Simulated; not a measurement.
Results of a calculation; reference values are marked as such.
Pu31+, configuration [Kr] 4d10 4f14 5s2 5p1 (the NIST ground configuration).

Level of theory: Dirac Kohn-Sham, BLYP, spin-unpolarised, spherical densities, point nucleus; open shells are shared between the two j in proportion to 2j + 1; speed of light set to 13703.6 atomic units (100 times the physical value, a model run) (a radial shooting solver on a logarithmic mesh with Libxc functionals).

Energy parts (eV):
total: -723589.14
kinetic: 723507.40
electron-nucleus: -1658455.30
Hartree: 222702.13
exchange-correlation: -11343.37

Orbitals (lengths in bohr, moments of r in powers of bohr):
orbital      occ.  eigenvalue (eV)      <r>
1s1/2           2        -105963.2  0.01608
2s1/2           2        -19193.50  0.06724
2p1/2           2        -18615.36  0.05668
2p3/2           4        -18615.06  0.05668
3s1/2           2        -5513.979   0.1669
3p1/2           2        -5230.054   0.1582
3p3/2           4        -5229.986   0.1582
3d3/2           4        -4700.412   0.1368
3d5/2           6        -4700.392   0.1368
4s1/2           2        -2022.135   0.3514
4p1/2           2        -1889.496   0.3498
4p3/2           4        -1889.478   0.3498
4d3/2           4        -1642.361   0.3434
4d5/2           6        -1642.356   0.3434
4f5/2           6        -1300.264   0.3243
4f7/2           8        -1300.263   0.3243
5s1/2           2        -1007.802   0.6560
5p1/2    0.333333        -949.4205   0.6679
5p3/2    0.666667        -949.4144   0.6679
5d3/2           0        -843.7231   0.6913
5d5/2           0        -843.7216   0.6913
6s1/2           0        -614.4670    1.068

The highest occupied level is 5p3/2 at -949.41 eV. The density falls to 0.001 e/bohr^3 at r = 1.41 bohr.

The run behind this needed 0.18 s (wall time) on one thread (processor not recorded).
